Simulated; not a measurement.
The first iterations of a band of CH₂BFO (6 atoms, charge 0, multiplicity 1).

The calculation used RKS B3LYP-D4/def2-SVPD.

```json
{
  "movable images": "5",
  "climbing image": "yes",
  "spring": "5.0 eV/Å²",
  "optimiser": "quadratic models (default)",
  "start path": "through a guess of the saddle point",
  "force threshold": "0.03 eV/Å",
  "iteration limit": "60",
  "end points": "relaxed"
}
```

First end point:

```xyz
6
Properties=species:S:1:pos:R:3
F -1.454 0.010 -0.925
C -0.180 -0.281 -0.534
B 0.305 0.105 0.852
O 0.583 0.916 -0.177
H 0.312 -0.898 -1.289
H 0.476 0.084 2.026
```

Last end point:

```xyz
6
Properties=species:S:1:pos:R:3
F -2.263 0.353 -0.359
C -1.294 -0.501 -0.162
B 0.132 -0.042 0.180
O 1.136 0.011 -0.730
H 2.018 0.094 -0.353
H 0.312 0.021 1.379
```

| iteration | highest image above the first end (eV) | largest band force component (eV/Å) |
| --- | --- | --- |
| 1 | 8.107 | 45.707 |
| 2 | 4.457 | 3.988 |
| 3 | 3.722 | 3.664 |
| 4 | 2.947 | 3.467 |
| 5 | 2.821 | 4.516 |

Problem. Does the band converge within its limit, and where does its top end?

Solution. The run converged. It ended after 16 iterations with the highest image 2.749 eV above the first end. The profile has 2 maxima (images 2, 5) with wells between them (image 3): this band takes more than one step, which may be the mechanism or a detour left from its start path. Neighbouring images differ by up to 1.7 eV, so the band resolves the path poorly. A vibrational analysis at the climbing image gives one clearly imaginary mode, 1588i cm⁻¹: a first-order saddle point. The orbitals stay closed-shell, which can raise the energy where a bond breaks towards radicals; this wasn't checked here.

The run took 88 s on 2 threads of Intel(R) Xeon(R) Platinum 8488C (Sapphire Rapids), with other jobs on the host, peak memory 0.2 GiB.
